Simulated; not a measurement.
Species: Db III. Configuration: [Rn] 5f14 6d2.5 7s0.5 (fractional occupations, a model configuration). All-electron calculation, scalar-relativistic Kohn-Sham, SCAN, spin-polarised, spherical densities, finite nucleus; open shells are filled with parallel spins first (spin-orbit coupling, left out, can overturn this in heavy ions); meta-GGA in the generalised Kohn-Sham scheme; Fermi nuclear charge, rms radius 5.96 fm (estimated from 0.836 A^(1/3) + 0.57 fm). Program: a radial shooting solver on a logarithmic mesh with Libxc functionals.

Unscreened Slater integrals over Kohn-Sham orbitals (cm^-1). They are taken over the spin-up orbitals.

| integral | value |
|---|---|
| F0(6d,6d) | 91879 |
| F2(6d,6d) | 48937 |
| F4(6d,6d) | 32527 |
| F0(6d,7s) | 79840 |
| G2(6d,7s) | 31266 |
| F0(6d,5f) | 115130 |
| F2(6d,5f) | 33163 |
| F4(6d,5f) | 16461 |
| G1(6d,5f) | 14354 |
| G3(6d,5f) | 11557 |
| G5(6d,5f) | 8933.9 |
| F0(6d,6p) | 107330 |
| F2(6d,6p) | 50845 |
| G1(6d,6p) | 55764 |
| G3(6d,6p) | 34847 |
| F0(7s,7s) | 73052 |
| F0(7s,5f) | 92512 |
| G3(7s,5f) | 4964.4 |
| F0(7s,6p) | 87795 |
| G1(7s,6p) | 11178 |
| F0(5f,5f) | 221480 |
| F2(5f,5f) | 110760 |
| F4(5f,5f) | 72861 |
| F6(5f,5f) | 53737 |
| F0(5f,6p) | 161520 |
| F2(5f,6p) | 66702 |
| G2(5f,6p) | 37965 |
| G4(5f,6p) | 28789 |
| F0(6p,6p) | 138760 |
| F2(6p,6p) | 76008 |

Derived for the open shells (J is the average intra-shell exchange parameter used in DFT+U). 6d: Racah B = F2/49 - 5 F4/441 = 629.9 cm^-1, C = 35 F4/441 = 2581 cm^-1, C/B = 4.10, F4/F2 = 0.665, J = (F2 + F4)/14 = 5819 cm^-1.

Time and hardware: the run behind this took 0.37 s (wall time) on one thread of Arm Neoverse V1. The host was shared with other jobs, which can slow a run.
